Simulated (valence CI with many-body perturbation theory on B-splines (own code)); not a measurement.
Level structure of Lr53+

Calculated by valence CI with perturbative core correlation (CI+MBPT): four valence electrons over a frozen Dirac-Fock core [Kr] 4d10, radial functions for each j: 8 s, 8 p, 9 d, 9 f, 6 g, 3 h, 2 i, with the one-electron correlation potential Σ1 (screened to all orders), the two-electron term Σ2, the three-electron term Σ3, Breit, model QED; selected single and double excitations, second order for the rest, scaled by the run's own slope (own B-spline code, finite nucleus).

The last digits are not significant, and no measured levels were compared; by estimate large intervals hold to a few tenths of a per cent, small ones and those within an open d or f shell to about a per cent. Core correlation moves these levels by up to 13000 cm⁻¹, and in measured spectra 5 to 20 % of such shifts remained as error; rates that hang on mixing are uncertain with them. Only levels of the ground parity were solved; by the run's estimate the other parity begins above the list, which can be wrong where configurations are misplaced.

Levels 1 to 45 of 63, with energies above the lowest level, (4f5/2^4) J=4. "Leading %" is the weight of the configuration and term that name the level; weights of strongly mixed levels are sums over their largest components and can fall short. In the jj column 3d3/2^4 stands for four electrons in 3d with j = 3/2. Lifetimes count E1, E2, E3, M1 and M2 decay at the calculated energies, and are blank where another channel may lead or the interval is too uncertain; long ones can be off by a factor of two.

```
No.  Configuration  Term   J  E (eV)  Leading %  Second component               Leading jj  Lifetime
  1            4f4    3H   4   0.000         40       37 % 4f4 5I           4f5/2^4 (96 %)          
  2            4f4    3F   2   6.500         38       17 % 4f4 3D           4f5/2^4 (99 %)    26.2 s
  3            4f4    3P   0  20.630         59       28 % 4f4 5D           4f5/2^4 (97 %)    122 ms
  4            4f4    5I   5  23.225         67       27 % 4f4 3H     4f5/2^3 4f7/2 (97 %)   4.30 μs
  5            4f4    5I   4  26.990         36       19 % 4f4 3G     4f5/2^3 4f7/2 (95 %)   5.40 μs
  6            4f4    5F   1  28.563         58       35 % 4f4 3D     4f5/2^3 4f7/2 (99 %)   9.16 μs
  7            4f4    3K   6  29.085         43       28 % 4f4 5I     4f5/2^3 4f7/2 (93 %)    485 μs
  8            4f4    3L   7  30.069         37       34 % 4f4 3K     4f5/2^3 4f7/2 (96 %)    145 ms
  9            4f4    3G   3  30.360         46       22 % 4f4 5F     4f5/2^3 4f7/2 (99 %)   13.1 μs
 10            4f4    3M   8  30.718         34       27 % 4f4 1L     4f5/2^3 4f7/2 (98 %)    907 ms
 11            4f4    5G   2  30.815         39       16 % 4f4 3D     4f5/2^3 4f7/2 (99 %)   9.89 μs
 12            4f4    5G   3  31.679         37       32 % 4f4 3F     4f5/2^3 4f7/2 (99 %)   4.20 μs
 13            4f4    3P   2  33.233         30       20 % 4f4 5S     4f5/2^3 4f7/2 (96 %)   26.7 μs
 14            4f4    3I   5  35.745         24       24 % 4f4 3G     4f5/2^3 4f7/2 (96 %)   48.7 μs
 15            4f4    3F   4  39.654         28       24 % 4f4 1G     4f5/2^3 4f7/2 (95 %)   72.3 μs
 16            4f4    5D   1  42.634         59       41 % 4f4 3P     4f5/2^3 4f7/2 (98 %)   6.47 μs
 17            4f4    5G   4  45.428         21       20 % 4f4 3G     4f5/2^3 4f7/2 (86 %)   36.0 μs
 18            4f4    3H   6  45.945         30       23 % 4f4 1I     4f5/2^3 4f7/2 (94 %)    207 μs
 19            4f4    3G   5  48.970         26       23 % 4f4 3H     4f5/2^3 4f7/2 (82 %)   49.5 μs
 20            4f4    3F   3  49.275         26       22 % 4f4 5D     4f5/2^3 4f7/2 (87 %)   75.3 μs
 21            4f4    5D   2  49.297         35       16 % 4f4 3F     4f5/2^3 4f7/2 (84 %)   35.7 μs
 22            4f4    5I   6  50.108         60       26 % 4f4 3K   4f5/2^2 4f7/2^2 (95 %)   2.32 μs
 23            4f4    5I   7  53.336         48       33 % 4f4 3L   4f5/2^2 4f7/2^2 (94 %)   4.41 μs
 24            4f4    3M   8  54.800         39       32 % 4f4 3K   4f5/2^2 4f7/2^2 (96 %)   4.94 μs
 25            4f4    3H   4  55.634         26       21 % 4f4 5F   4f5/2^2 4f7/2^2 (97 %)   2.26 μs
 26            4f4    3G   5  56.030         19       19 % 4f4 5I   4f5/2^2 4f7/2^2 (94 %)   3.04 μs
 27            4f4    5F   2  56.689         58       32 % 4f4 1D   4f5/2^2 4f7/2^2 (98 %)   2.81 μs
 28            4f4    3G   3  57.124         44       27 % 4f4 5F   4f5/2^2 4f7/2^2 (99 %)   3.06 μs
 29            4f4    3P   1  58.385         62       26 % 4f4 5F   4f5/2^2 4f7/2^2 (98 %)          
 30            4f4    5S   2  58.796         41       22 % 4f4 1D   4f5/2^2 4f7/2^2 (94 %)   3.45 μs
 31            4f4    3M   9  59.041         73       27 % 4f4 3L  4f5/2^2 4f7/2^2 (100 %)   6.62 μs
 32            4f4    3L   8  59.613         60       34 % 4f4 1L   4f5/2^2 4f7/2^2 (98 %)   13.3 μs
 33            4f4    3F   4  60.067         43       19 % 4f4 5F   4f5/2^2 4f7/2^2 (97 %)   4.82 μs
 34            4f4    3P   0  60.906         90        9 % 4f4 5D   4f5/2^2 4f7/2^2 (99 %)   11.8 μs
 35            4f4    3H   5  61.160         38       25 % 4f4 3I   4f5/2^2 4f7/2^2 (94 %)          
 36            4f4    3I   6  61.323         48       31 % 4f4 3H   4f5/2^2 4f7/2^2 (97 %)   7.67 μs
 37            4f4    3F   2  61.406         38       29 % 4f4 5G   4f5/2^2 4f7/2^2 (98 %)   2.99 μs
 38            4f4    5G   4  62.369         31       18 % 4f4 1G   4f5/2^2 4f7/2^2 (87 %)   3.07 μs
 39            4f4    3D   3  62.655         38       37 % 4f4 3F   4f5/2^2 4f7/2^2 (93 %)   6.83 μs
 40            4f4    3I   7  62.708         37       32 % 4f4 1K   4f5/2^2 4f7/2^2 (97 %)          
 41            4f4    1I   6  63.610         33       30 % 4f4 3H   4f5/2^2 4f7/2^2 (93 %)   8.99 μs
 42            4f4    1N  10  65.040         56       44 % 4f4 3M   4f5/2^2 4f7/2^2 (97 %)   1.11 ms
 43            4f4    3H   4  66.340         39       28 % 4f4 3F   4f5/2^2 4f7/2^2 (99 %)   5.18 μs
 44            4f4    3I   5  67.203         26       26 % 4f4 3H   4f5/2^2 4f7/2^2 (88 %)          
 45            4f4    3K   6  67.276         40       30 % 4f4 5G   4f5/2^2 4f7/2^2 (95 %)   6.17 μs
```

Where two levels of one J and parity lie close, their mixing, g and order are uncertain.

The ionisation energy to 4f3 4I°_9/2 of the next ion comes out as 3035.3 eV (NIST: 2960 ± 150 eV (theoretical)). All 63 levels together are meant to be complete up to 84.166 eV.

Time and hardware: the calculation behind this took 3.7 min on one thread of Intel Xeon at 2.3 GHz. The host was shared with other jobs, which can slow a run.
